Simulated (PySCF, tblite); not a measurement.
Isomers of C5H15NSi2. Calculated harmonic vibrations of the isolated species, GFN2-xTB (tblite), most abundant isotopes, no scaling. This tight-binding method is rough: wavenumbers can miss measured ones by several per cent, in bad cases by 10 to 20. Modes of hydrogen on silicon can be 10 to 20 % off. One conformer each.

Electronic energies: PBE0-D3(BJ)/def2-SVP at its own geometries (PySCF, gas phase).

```tsv
SMILES	electronic energy, lowest = 0 (kcal/mol)
CN(C)[C@H]1CC[SiH2][SiH2]1	43.0
CN[Si@@H]1CC[C@@H](C)[SiH2]1	16.3
CN[Si@@H]1CC[C@H](C)[SiH2]1	15.6
CN(C)[Si@H]1CCC[SiH2]1	20.8
CCCN1[SiH2]CC[SiH2]1	0.0
```

**Question.** How do GFN2-xTB zero-point energies change the relative energies?

**Answer.** 
```tsv
SMILES	ZPE (kcal/mol)	of it from modes above 1550 cm⁻¹	electronic (kcal/mol)	with ZPE, lowest = 0 (kcal/mol)	lowest mode (cm⁻¹)	rings
CCCN1[SiH2]CC[SiH2]1	117.6	59.5	0.0	0.0	57	1
CN[Si@@H]1CC[C@H](C)[SiH2]1	118.6	60.8	15.6	16.6	42	1
CN[Si@@H]1CC[C@@H](C)[SiH2]1	118.6	60.8	16.3	17.3	44	1
CN(C)[Si@H]1CCC[SiH2]1	118.5	60.0	20.8	21.6	52	1
CN(C)[C@H]1CC[SiH2][SiH2]1	116.9	59.0	43.0	42.3	52	1
```

The zero-point energies span 1.7 kcal/mol, from `CN(C)[C@H]1CC[SiH2][SiH2]1` to `CN[Si@@H]1CC[C@@H](C)[SiH2]1`. The order is unchanged.

**Question.** And how do the electronic energies of GFN2-xTB itself compare?

**Answer.** `CCCN1[SiH2]CC[SiH2]1` 0.0; `CN[Si@@H]1CC[C@H](C)[SiH2]1` 31.9; `CN[Si@@H]1CC[C@@H](C)[SiH2]1` 31.6; `CN(C)[Si@H]1CCC[SiH2]1` 30.2; `CN(C)[C@H]1CC[SiH2][SiH2]1` 46.7 kcal/mol, lowest = 0. Against the energies above, taken from the same isomer `CCCN1[SiH2]CC[SiH2]1`, the largest difference is 16.3 kcal/mol. The two levels were optimised apart and needn't hold the same conformer.

**Question.** What do entropy and thermal enthalpy add at 298.15 K and 1 bar (rigid rotor, harmonic oscillator, one conformer each)?

**Answer.** 
| SMILES | point group | symmetry number | S (cal/(mol K)) | H − H(0) (kcal/mol) | ZPE + H − H(0) − TS (kcal/mol) |
| --- | --- | --- | --- | --- | --- |
| CCCN1[SiH2]CC[SiH2]1 | C1 | 1 | 104.0 | 7.69 | 94.3 |
| CN[Si@@H]1CC[C@H](C)[SiH2]1 | C1 | 1 | 104.9 | 7.96 | 95.3 |
| CN[Si@@H]1CC[C@@H](C)[SiH2]1 | C1 | 1 | 104.9 | 7.96 | 95.3 |
| CN(C)[Si@H]1CCC[SiH2]1 | C1 | 1 | 104.0 | 7.85 | 95.3 |
| CN(C)[C@H]1CC[SiH2][SiH2]1 | C1 | 1 | 101.5 | 7.66 | 94.3 |

Wall times with 23 atoms in the input: PBE0-D3(BJ)/def2-SVP geometry optimisation in PySCF (5 runs), 96 s to 5.3 min each. They ran on one thread of various Arm Neoverse and Intel Xeon processors. Each time covers all that its run computed. The hosts were shared, so the times are rough.
